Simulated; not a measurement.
One change: `CC1(F)CO1` becomes `FC1([TeH])CO1`.

PBE0-D4/def2-TZVP geometries, multiplicity 1.

Elements past krypton have def2 core potentials.

| property | `CC1(F)CO1` |
| --- | --- |
| HOMO energy (PBE0/def2-TZVPP) / eV | -8.51 |
| size of the dipole moment (ωB97M-V/def2-TZVPP) / D | 2.37 |
| HOMO–LUMO gap (PBE/def2-TZVPP) / eV | 7.48 |
| ideal-gas entropy at 298 K and 1 bar (rigid rotor, harmonic PBE0-D4/def2-TZVP) / J/(mol·K) | 296 |
| HOMO–LUMO gap (B3LYP/def2-TZVPP) / eV | 9.34 |
| HOMO–LUMO gap (PBE0/def2-TZVPP) / eV | 9.97 |

Task: Give the same properties after the change, and the shifts. (Best estimate.)

Result: Computed: 
| property | `FC1([TeH])CO1` | shift |
| --- | --- | --- |
| HOMO energy (PBE0/def2-TZVPP) / eV | -6.65 | 1.86 |
| size of the dipole moment (ωB97M-V/def2-TZVPP) / D | 1.86 | -0.51 |
| HOMO–LUMO gap (PBE/def2-TZVPP) / eV | 3.62 | -3.86 |
| ideal-gas entropy at 298 K and 1 bar (rigid rotor, harmonic PBE0-D4/def2-TZVP) / J/(mol·K) | 335 | 39 |
| HOMO–LUMO gap (B3LYP/def2-TZVPP) / eV | 5.06 | -4.28 |
| HOMO–LUMO gap (PBE0/def2-TZVPP) / eV | 5.53 | -4.44 |

With PBE0 the HOMO rises by 1.86 eV and the LUMO falls by 2.57 eV, so the gap narrows by about 4.43 eV. PBE moves the HOMO by 1.28 eV and ωB97M-V by 2.13 eV. The zero-point energy changes by -83.8 kJ/mol with -6 modes. Dipoles are sizes alone; their direction can turn.

B3LYP here is the variant with VWN-RPA as its local correlation; programs differ in this.

Spin–orbit coupling is left out; it splits and shifts lone-pair levels of the heavy atoms by tenths of an eV.

Positive LUMOs are unbound, so they and the gaps depend on the basis.

Wall times of runs on species here (8 to 10 atoms): PBE0-D4/def2-TZVPP single point (2 runs), 1.9 to 2.6 s each; B97M-V/def2-TZVPP single point (2 runs), 6.5 to 7.5 s each; wB97M-V/def2-TZVPP single point (2 runs), 8 to 10 s each; PBE0-D4/def2-TZVP relaxation (2 runs), 14 to 38 s each; PBE0-D4/def2-TZVP vibrational analysis (2 runs), 97 s to 2 min each. They ran on 4 threads of Arm Neoverse V1. The hosts were shared, so the times are rough. The program was a development build.
